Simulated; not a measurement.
Reactions of `O=[CH][SnH3]`.

Program: an electronic-structure code. Geometries: PBE0-D4/def2-TZVP. ΔE: electronic, gas phase. CCSD(T)/CBS is the MP2 limit (def2-TZVPP, def2-QZVPP) plus CCSD(T) − MP2 in def2-TZVPP, frozen cores. This one scheme is used for every species. DFT in def2-TZVPP. def2 core potentials past Kr. For Ga, Sn outer-core shells are correlated without core-valence functions, which leaves a few kJ/mol of doubt a bond. Scalar relativity is left out up to krypton. Each species was taken in one conformer, which may not be the lowest.

```
                                                                           reaction  HF/CBS(def2) (kJ/mol)  ωB97M-V (kJ/mol)  CCSD/CBS(def2) (kJ/mol)  B2PLYP (kJ/mol)
                          `O=[CH][SnH3]` + `C[SiH2]N` → `C[SiH2][NH][SnH3]` + `C=O`                    -40               -30                      -38              -28
                                     `O=[CH][SnH3]` + `OCO` → `OC[O][SnH3]` + `C=O`                    -47               -31                      -39              -34
`O=[CH][SnH3]` + `[CH3][Ga]([CH3])[C]#N` → `N#[C][SnH3]` + `[CH3][Ga]([CH3])[CH]=O`                     30                29                       28               30
             `O=[CH][SnH3]` + `C=C[SiH2]O[SiH3]` → `C=C[SiH2][SnH3]` + `O=CO[SiH3]`                     39                20                       28               23
                                     `O=[CH][SnH3]` + `OBO` → `OB[O][SnH3]` + `C=O`                    -72               -55                      -62              -57
```

(1) Give the CCSD(T)/CBS values in the same order. (Estimate.)

Largest T1 diagnostic: 0.016, for `O=[CH][SnH3]`.

## Answers

(1) Computed: -38, -38, 28, 24, -61 kJ/mol.

Wall times of runs on species here (4 to 13 atoms): PBE0-D4/def2-TZVPP single point (14 runs), 0.35 to 7 s each on 2 to 4 threads; PBE0-D4/def2-TZVP vibrational analysis (7 runs), 4 s to 3.6 min each on 2 to 4 threads, plus one NVIDIA H100 GPU for one of the runs. They ran on various AMD EPYC, Arm Neoverse and Intel Xeon processors (where recorded). Some hosts and some GPUs were shared, so the times are rough. The program was a development build.
